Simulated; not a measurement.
`OC1=NC1` + SiH₄ → `[SiH3]C1=NC1` + H₂O at 700 K and 1 bar (formal exchange of groups at a C–O bond).

Computed with an electronic-structure code on PBE0-D4/def2-TZVP structures; ΔE is electronic, products minus reactants. CBS: MP2 limit from def2 TZ/QZ plus the TZ coupled-cluster correction, frozen cores. This one scheme is used for every species. One conformer a species, not always the lowest.

```json
{"species": "`OC1=NC1`", "CCSD(T)/CBS energy (Eh)": "-207.69976", "H − E (kJ/mol)": "180.9", "S (J/(mol·K))": "338.1"}
{"species": "SiH₄", "CCSD(T)/CBS energy (Eh)": "-291.46306", "H − E (kJ/mol)": "115.5", "S (J/(mol·K))": "252.9"}
{"species": "`[SiH3]C1=NC1`", "CCSD(T)/CBS energy (Eh)": "-422.80550", "H − E (kJ/mol)": "222.8", "S (J/(mol·K))": "399.9"}
{"species": "H₂O", "CCSD(T)/CBS energy (Eh)": "-76.37941", "H − E (kJ/mol)": "80.5", "S (J/(mol·K))": "218.4"}
```

H − E and S are ideal-gas, rigid-rotor, harmonic terms from PBE0-D4/def2-TZVP, for one conformer and one mirror image of each species. 1 Eh = 2625.50 kJ/mol, R = 8.31446 J/(mol·K).

Problem. By hand: ΔE, ΔH, ΔS and ΔG.

Solution. ΔE = (-422.80550) + (-76.37941) − (-207.69976) − (-291.46306) = -0.02209 Eh = -58.0 kJ/mol. Δ(H − E) = 222.8 + 80.5 − 180.9 − 115.5 = 6.9, so ΔH = -51.1 kJ/mol. ΔS = 399.9 + 218.4 − 338.1 − 252.9 = 27.3 J/(mol·K). ΔG = -51.1 − 700 × (27.3)/1000 = -70.2 kJ/mol.

Problem. By hand: the equilibrium constant, and the temperature at which ΔG would vanish if ΔH and ΔS stayed fixed.

Solution. log₁₀ K = −ΔG/(RT ln 10) = 5.2. ΔH and −TΔS have one sign here, so there is no such temperature.

TΔS isn't small against ΔH here. A doubt of 5 kJ/mol in ΔE shifts log₁₀ K by 0.4 here. Other conformers and mirror images would add mixing entropy, several J/(mol·K) or more a flexible species. These are equilibria of isolated gas molecules and say nothing of rates. Largest T1 diagnostic: 0.013 (customary marks: 0.02 for closed shells, 0.045 for open ones).

Wall-clock times of runs on species here (3 to 9 atoms): PBE0-D4/def2-TZVP relaxation (4 runs), 0.8 to 12 s each; PBE0-D4/def2-TZVP vibrational analysis (4 runs), 0.8 to 68 s each. They ran on 2 threads of Arm Neoverse V1 or Intel Xeon 6975P-C (where recorded). Some hosts were shared, so the times are rough. The program was a development build.
